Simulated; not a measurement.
Reactions of `CCCCCCCCCC#N`.

Program: an electronic-structure code. Geometries: PBE0-D4/def2-TZVP. ΔE: electronic, gas phase. CCSD(T)/CBS adds triple-zeta CCSD(T) − MP2 to the extrapolated MP2 energy (def2 sets, frozen cores). This one scheme is used for every species. Functionals use def2-TZVPP. def2 core potentials past Kr. For Te outer-core shells are correlated without core-valence functions, which leaves a few kJ/mol of doubt a bond. One conformer a species, not always the lowest.

| reaction | CCSD(T)/CBS(def2) (kJ/mol) |
| --- | --- |
| `CCCCCCCCCC#N` + `OCF` → `N#CCOCF` + `CCCCCCCC` | ? |
| `CCCCCCCCCC#N` + CH₄ → `CCCCCCCC#N` + propane | -9 |
| `CCCCCCCCCC#N` + `CCCC` → `CCCCCCCC#N` + `CCCCCC` | -14 |
| `CCCCCCCCCC#N` + `OB(O)[TeH]` → `CC[Te]B(O)O` + `CCCCCCCC#N` | ? |
| `CCCCCCCCCC#N` + propane → `CCCCCCCCC` + `CCCC#N` | -7 |
| `CCCCCCCCCC#N` + propane → `CCCCCCCC#N` + `CCCCC` | ? |
| `CCCCCCCCCC#N` + H₂ → `CCCCCCCC#N` + ethane | -77 |
| `CCCCCCCCCC#N` + ethane → `CCCCCCCCCCC` + `C#N` | 19 |
| `CCCCCCCCCC#N` + CH₄ → `CCCC#N` + `CCCCCCC` | -8 |
| `CCCCCCCCCC#N` + H₂ → `CCCCC#N` + `CCCCC` | -76 |

(1) Fill in the missing values. (Estimate.)

Largest T1 diagnostic: 0.014, for `C#N`.

Results:

(1) The program gave: `CCCCCCCCCC#N` + `OCF` → `N#CCOCF` + `CCCCCCCC`: +49.1 kJ/mol; `CCCCCCCCCC#N` + `OB(O)[TeH]` → `CC[Te]B(O)O` + `CCCCCCCC#N`: -32.5 kJ/mol; `CCCCCCCCCC#N` + propane → `CCCCCCCC#N` + `CCCCC`: -16.4 kJ/mol.

Wall-clock times of runs on species here: PBE0-D4/def2-TZVP vibrational analysis (10 runs), 0.15 s to 3.1 min each. They ran on 2 to 4 threads of AMD EPYC 7R13 or Arm Neoverse V1 (where recorded), plus one NVIDIA H100 GPU for one of the runs. Some shared hosts and GPUs; development build.
